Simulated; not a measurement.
Correlation energies from several functionals, in hartree. Species: O4+ [He] 2s2; Mc [Rn] 5f14 6d10 7s2 7p3; Hg2+ [Xe] 4f14 5d10; Ga2+ [Ar] 3d10 4s1. Calculated with a radial shooting solver on a logarithmic mesh with Libxc functionals: non-relativistic Kohn-Sham, exchange-only PBE, spin-polarised, spherical densities, point nucleus. Every spin shell is full or empty, so the densities are truly spherical. Functionals are evaluated on that one density, not self-consistently.

| functional | O4+ | Mc | Hg2+ | Ga2+ |
|---|---|---|---|---|
| PW92 | -0.30761 | -12.514 | -8.2407 | -2.6608 |
| VWN5 | -0.30903 | -12.562 | -8.2744 | -2.6736 |
| Chachiyo | -0.30168 | -12.392 | -8.1513 | -2.6211 |
| PBE | -0.10059 | -7.6146 | -4.8545 | -1.4016 |
| LYP | -0.12397 | -6.3883 | -4.2855 | -1.4180 |
| P86 | -0.12094 | -8.5126 | -5.4458 | -1.5889 |
| TPSS | -0.10251 | -7.6067 | -4.8521 | -1.4035 |
| revTPSS | -0.10710 | -7.6595 | -4.8907 | -1.4238 |
| B95 | -0.13201 | -9.5368 | -6.0248 | -1.6869 |
| Tao-Mo | -0.079075 | -7.4813 | -4.7469 | -1.3379 |

Cost: 4 timed runs behind this took 0.06 to 0.34 s of wall time each, on one thread (processor not recorded).
